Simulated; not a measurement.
`C[SiH2][SiH](C)F` + `[OH][GeH3]` → `C[SiH2][O][GeH3]` + `C[SiH2]F` at 700 K and 1 bar (cleavage of the Si–Si bond).

Calculated with an electronic-structure code (gas phase, PBE0-D4/def2-TZVP geometries, no zero-point term in ΔE). CBS: MP2 limit from def2 TZ/QZ plus the TZ coupled-cluster correction, frozen cores. For Ge outer-core shells are correlated without core-valence functions, which leaves a few kJ/mol of doubt a bond. Scalar relativity is left out up to krypton. Each species was taken in one conformer, which may not be the lowest.

```
           species  CCSD(T)/CBS energy (Eh)  H − E (kJ/mol)  S (J/(mol·K))
`C[SiH2][SiH](C)F`               -759.55623           369.6          542.8
      `[OH][GeH3]`              -2153.69723           141.7          338.7
`C[SiH2][O][GeH3]`              -2483.29571           301.9          513.2
        `C[SiH2]F`               -430.00374           203.1          369.0
```

H − E and S are ideal-gas, rigid-rotor, harmonic terms from PBE0-D4/def2-TZVP, for one conformer and one mirror image of each species. 1 Eh = 2625.50 kJ/mol, R = 8.31446 J/(mol·K).

Problem. By hand: ΔE, ΔH, ΔS and ΔG.

Solution. ΔE = (-2483.29571) + (-430.00374) − (-759.55623) − (-2153.69723) = -0.04599 Eh = -120.7 kJ/mol. Δ(H − E) = 301.9 + 203.1 − 369.6 − 141.7 = -6.3, so ΔH = -127.0 kJ/mol. ΔS = 513.2 + 369.0 − 542.8 − 338.7 = 0.7 J/(mol·K). ΔG = -127.0 − 700 × (0.7)/1000 = -127.5 kJ/mol.

Problem. By hand: the equilibrium constant, and the temperature at which ΔG would vanish if ΔH and ΔS stayed fixed.

Solution. log₁₀ K = −ΔG/(RT ln 10) = 9.5. ΔH and −TΔS have one sign here, so there is no such temperature. One of them is within its doubt of zero, so this could turn.

The number of gas molecules stays the same, so ΔS is small and ΔH decides. A doubt of 5 kJ/mol in ΔE shifts log₁₀ K by 0.4 here. Other conformers and mirror images would add mixing entropy, several J/(mol·K) or more a flexible species. Modes under 60 cm⁻¹, often nearly free rotors, make the harmonic entropy too high. These are equilibria of isolated gas molecules and say nothing of rates. Largest T1 diagnostic: 0.011 (customary marks: 0.02 for closed shells, 0.045 for open ones).

Wall times of runs on species here (6 to 14 atoms): PBE0-D4/def2-TZVP relaxation (4 runs), 2.2 to 30 s each; PBE0-D4/def2-TZVP vibrational analysis (4 runs), 11 s to 2.5 min each. They ran on 2 to 4 threads of various AMD EPYC, Arm Neoverse and Intel Xeon processors. The hosts were shared with other jobs. The program was a development build.
